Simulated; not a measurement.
U XXI, 72 electrons, occupied as [Xe] 4f14 5d4.

Method: scalar-relativistic Kohn-Sham, r2SCAN, spin-polarised, spherical densities, finite nucleus; open shells are filled with parallel spins first (spin-orbit coupling, left out, can overturn this in heavy ions); meta-GGA in the generalised Kohn-Sham scheme; Fermi nuclear charge, rms radius 5.8571 fm; computed with a radial shooting solver on a logarithmic mesh with Libxc functionals.

Energy parts (eV):
| part | energy |
|---|---|
| total | -757201.61 |
| kinetic | 889945.96 |
| electron-nucleus | -1884693.53 |
| Hartree | 249946.86 |
| exchange-correlation | -12400.90 |

Orbitals (lengths in bohr, moments of r in powers of bohr; <r^-3> diverges for s and p1/2; r(max) is where P^2 peaks):
orbital  occ.  eigenvalue (eV)  <1/r>  <r^-3>    r(max)      <r^2>
1s up       1        -116489.9  122.6       -  0.008129  0.0002620
1s down     1        -116489.9  122.6       -  0.008129  0.0002620
2s up       1        -22174.55  28.92       -   0.04830   0.003912
2s down     1        -22172.95  28.92       -   0.04830   0.003911
2p up       3        -18506.22  24.16   47520   0.04126   0.003496
2p down     3        -18504.89  24.16   47530   0.04126   0.003496
3s up       1        -5934.469  10.68       -    0.1366    0.02500
3s down     1        -5934.151  10.68       -    0.1366    0.02500
3p up       3        -4912.016  9.334   11560    0.1393    0.02681
3p down     3        -4911.584  9.334   11560    0.1393    0.02680
3d up       5        -4021.316  8.651    1282    0.1140    0.02234
3d down     5        -4020.290  8.651    1282    0.1140    0.02234
4s up       1        -1833.785  4.664       -    0.3040     0.1150
4s down     1        -1832.597  4.660       -    0.3041     0.1151
4p up       3        -1497.308  4.115    3062    0.3244     0.1337
4p down     3        -1496.325  4.112    3056    0.3245     0.1337
4d up       5        -1156.692  3.721   310.9    0.3272     0.1454
4d down     5        -1155.403  3.720   310.7    0.3274     0.1452
4f up       7        -796.8278  3.384   69.86    0.2844     0.1430
4f down     7        -795.3093  3.387   69.99    0.2844     0.1424
5s up       1        -715.4831  2.164       -    0.6249     0.4669
5s down     1        -709.0752  2.179       -    0.6226     0.4634
5p up       3        -604.6452  1.918   811.5    0.6856     0.5642
5p down     3        -597.1009  1.929   824.1    0.6830     0.5606
5d up       4        -482.4509  1.692   77.34    0.7525     0.6926
5d down     0        -474.0653  1.701   78.48    0.7490     0.6889
6s up       0        -369.1790  1.214       -     1.153      1.454
6s down     0        -361.4780  1.208       -     1.152      1.472
6p up       0        -323.0345  1.087   315.4     1.273      1.760
6p down     0        -315.8540  1.074   308.0     1.281      1.802

The highest occupied level is 5d up at -482.45 eV. Summed over all electrons, <r^2> = 12.02 bohr^2, which gives a Langevin (diamagnetic) susceptibility term of -9.52 x 10^-6 cm^3/mol. The spin density at the nucleus is -102.8 e/bohr^3 (1s -1.3, 2s -36.0, 3s 9.9, 4s 53.8, 5s -129.2). The density falls to 0.001 e/bohr^3 at r = 1.76 bohr. For comparison, the ionisation energy in NIST's Atomic Spectra Database is 497 eV (theoretical). In exact Kohn-Sham theory the highest level is minus the ionisation energy; the functional's error, spin-orbit coupling or QED terms that a run lacks, the filling of open shells and the uncertainty of a tabulated value can all part the two.

Run time: the calculation behind this took 0.24 s (wall time) on one thread (processor not recorded).
